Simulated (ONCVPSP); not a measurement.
# Ra (Z = 88), ONCV: configuration errors across variants

radium, optimised norm-conserving Vanderbilt (ONCV), made with ONCVPSP 4.0.1 (LDA (Perdew-Wang 92), fully relativistic). Core [Xe] 4f14 5d10, reference 6s2 6p6 6d1 7s1. Waves: 6s+7s: rc 2.95 bohr, ncon 4, nbas 7, qcut 3.1 1/bohr, 2 projectors; 6p: rc 3.15 bohr, ncon 4, nbas 8, qcut 4.3 1/bohr, 3 projectors, debl 3.4 Ha; 6d: rc 3.95 bohr, ncon 5, nbas 8, qcut 2.6 1/bohr, 2 projectors, debl 1.6 Ha. Local part: polynomial inside 2.95 bohr (lpopt 5, dvloc0 0 Ha). Core correction: none.

Open shells are filled in proportion to 2j + 1.

All-electron excitation energies from the reference (eV): (1) 6s2 6p6 6d0 7s2 -2.006; (2) 6s2 6p6 6d0 7s1 3.629; (3) 6s2 6p6 6d1 7s0 5.312.

A true bound ghost makes a file unfit for plane-wave use even where its test errors are small: the radial tests pick states by their node count and pass the ghost by.

Errors AE − PS in meV (a dash: test not solved or not reliable):

| change | (1) | (2) | (3) | bound ghosts | GHOST(+) flags above zero |
| --- | --- | --- | --- | --- | --- |
| base | -3.2 | -0.6 | -1.5 | none | p3/2 |
| all radii scaled by about 0.80 (s 2.36, p 2.52, d 3.16 bohr); local potential polynomial inside 2.36 bohr (lpopt 5, dvloc0 0 Ha) | -2.3 | -0.7 | -0.8 | none | s, p3/2 |
| all radii scaled by about 0.90 (s 2.66, p 2.84, d 3.56 bohr); local potential polynomial inside 2.66 bohr (lpopt 5, dvloc0 0 Ha) | -3.1 | -1.2 | -1.2 | s | s, p3/2, p1/2 |
| all radii scaled by about 1.06 (s 3.12, p 3.34, d 4.18 bohr); local potential polynomial inside 3.12 bohr (lpopt 5, dvloc0 0 Ha) | -3.0 | +0.7 | -1.6 | none | none |
| all radii scaled by about 1.21 (s 3.58, p 3.82, d 4.78 bohr); local potential polynomial inside 3.58 bohr (lpopt 5, dvloc0 0 Ha) | -2.0 | +2.3 | -3.8 | d3/2 | none |
| all radii scaled by about 1.32 (s 3.90, p 4.16, d 5.22 bohr); local potential polynomial inside 3.90 bohr (lpopt 5, dvloc0 0 Ha) | -0.6 | +9.0 | -4.7 | none | none |

**Question.** Give the same row for: all radii scaled by about 1.11 (s 3.28, p 3.50, d 4.40 bohr); local potential polynomial inside 3.28 bohr (lpopt 5, dvloc0 0 Ha).

**Answer.** -2.7, +1.6, -1.9; bound ghosts: none; GHOST(+) flags above zero: none.

Run times: 7 timed runs behind this took 9.6 to 12 s of wall time each (median 11 s), on one thread (processor not recorded).
